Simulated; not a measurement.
Species: Yb4+. Configuration: [Xe] 4f10 6p2 (not the ground configuration). Method: scalar-relativistic Kohn-Sham, Wu-Cohen GGA, spin-unpolarised, spherical densities, finite nucleus; Fermi nuclear charge, rms radius 5.3108 fm; computed with a radial shooting solver on a logarithmic mesh with Libxc functionals.

Unscreened Slater integrals over Kohn-Sham orbitals (eV).

| integral | value |
|---|---|
| F0(6p,6p) | 8.5774 |
| F2(6p,6p) | 4.7532 |
| F0(6p,4f) | 11.295 |
| F2(6p,4f) | 1.7038 |
| G2(6p,4f) | 0.44448 |
| G4(6p,4f) | 0.41454 |
| F0(6p,5p) | 10.579 |
| F2(6p,5p) | 3.1265 |
| G0(6p,5p) | 0.60574 |
| G2(6p,5p) | 0.84706 |
| F0(6p,5s) | 10.753 |
| G1(6p,5s) | 0.98627 |
| F0(4f,4f) | 38.685 |
| F2(4f,4f) | 18.814 |
| F4(4f,4f) | 11.892 |
| F6(4f,4f) | 8.5804 |
| F0(4f,5p) | 23.432 |
| F2(4f,5p) | 7.7774 |
| G2(4f,5p) | 3.4169 |
| G4(4f,5p) | 2.7890 |
| F0(4f,5s) | 25.886 |
| G3(4f,5s) | 4.1377 |
| F0(5p,5p) | 19.325 |
| F2(5p,5p) | 10.501 |
| F0(5p,5s) | 20.449 |
| G1(5p,5s) | 13.803 |
| F0(5s,5s) | 21.872 |

Derived for the open shells (J is the average intra-shell exchange parameter used in DFT+U). 4f: F4/F2 = 0.632, F6/F2 = 0.456, J = (286 F2 + 195 F4 + 250 F6)/6435 = 1.530 eV. 6p: J = F2/5 = 0.9506 eV.

Run time: the calculation behind this needed 0.11 s (wall time) on one thread (processor not recorded).
